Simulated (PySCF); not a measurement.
The same groups moved round the core (butadiene chloro+silyl). Isolated molecules, 0 K electronic values unless said otherwise. One relaxed conformer stands for each flexible species; it need not be the lowest. Strings in code marks are SMILES.

The LUMO from two functionals at the same geometries (CAM-B3LYP-D3(BJ)/def2-TZVP), both in PySCF: PBE-D3(BJ)/def2-TZVP and TPSSh-D3(BJ)/def2-TZVP. 

```tsv
species	PBE-D3(BJ)/def2-TZVP (eV)	TPSSh-D3(BJ)/def2-TZVP (eV)
`C=C(Cl)/C=C\[SiH3]` (Cl–C–C–C torsion 0°)	-2.50	-2.01
`C=C([SiH3])C(=C)Cl` (Si–C–C–Cl torsion 45°)	-2.18	-1.63
`[SiH3]/C=C(/C=C)Cl` (C–C–C–Cl torsion 0°)	-2.47	-1.98
`C=C/C(Cl)=C\[SiH3]` (C–C–C–Cl torsion 0°)	-2.55	-2.05
```

Over these rows, drawn at random from the members with no instability flagged (it was tested for open shells, ions and some series alone), PBE minus TPSSh-D3(BJ): mean -0.51 eV, from -0.55 eV to -0.49 eV.
